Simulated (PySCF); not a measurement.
Molecule: `CC(C)[SiH3]`, C₃H₁₀Si.

Geometry:
```json
{"atom": "C1", "x (Å)": "-0.529", "y (Å)": "1.313", "z (Å)": "-0.715"}
{"atom": "C2", "x (Å)": "-0.215", "y (Å)": "0.148", "z (Å)": "0.222"}
{"atom": "C3", "x (Å)": "-1.082", "y (Å)": "-1.073", "z (Å)": "-0.077"}
{"atom": "Si4", "x (Å)": "1.628", "y (Å)": "-0.291", "z (Å)": "0.175"}
{"atom": "H5", "x (Å)": "-1.597", "y (Å)": "1.585", "z (Å)": "-0.665"}
{"atom": "H6", "x (Å)": "-0.310", "y (Å)": "1.053", "z (Å)": "-1.765"}
{"atom": "H7", "x (Å)": "0.054", "y (Å)": "2.214", "z (Å)": "-0.469"}
{"atom": "H8", "x (Å)": "-0.415", "y (Å)": "0.472", "z (Å)": "1.261"}
{"atom": "H9", "x (Å)": "-2.155", "y (Å)": "-0.827", "z (Å)": "0.002"}
{"atom": "H10", "x (Å)": "-0.909", "y (Å)": "-1.445", "z (Å)": "-1.101"}
{"atom": "H11", "x (Å)": "-0.882", "y (Å)": "-1.906", "z (Å)": "0.616"}
{"atom": "H12", "x (Å)": "1.938", "y (Å)": "-1.385", "z (Å)": "1.149"}
{"atom": "H13", "x (Å)": "2.467", "y (Å)": "0.901", "z (Å)": "0.514"}
{"atom": "H14", "x (Å)": "2.008", "y (Å)": "-0.760", "z (Å)": "-1.196"}
```

Spin–spin couplings on one PBE0-D3(BJ)/def2-SVP geometry, PySCF, gas phase, non-relativistic, equivalent pairs averaged (spin–dipole term only in couplings to heteroatoms); isotopes ²⁹Si, ¹H, ¹³C; functional B3LYP.

Task: How do the couplings (Hz) change with the basis set? Times are CPU seconds on shared hosts with different chips, so compare them loosely. Far from the basis limit: 6-31G*, pcJ-0, def2-TZVP, cc-pVTZ.

Result: 
```tsv
basis set	functions	¹J(Si4,H12)	¹J(C2,H8)	¹J(C1,H5)	¹J(C2,Si4)	¹J(C1,C2)	²J(H5,H6)	²J(Si4,H8)	core-s
6-31G*	80	-172.9	141.9	141.6	-64.9	46.4	-15.4	6.2	7.8
pcJ-0	86	-201.1	110.1	114.0	-42.5	24.7	-13.6	6.4	5.5
def2-TZVP	190	-159.4	120.4	125.0	-47.6	32.0	-12.0	6.5	17
pcJ-1	212	-203.1	128.0	132.8	-53.4	34.1	-14.1	6.4	32
cc-pVTZ	264	-147.5	113.3	118.3	-44.9	25.3	-11.4	6.0	30
```

The Fermi-contact term samples the wavefunction at the nucleus, which is why sets with added tight s functions (names with J) are made for couplings.

Hardware used for the timed runs behind this: one thread of Arm Neoverse V1 or Arm Neoverse V2 (where recorded). Some machines were shared with other jobs.
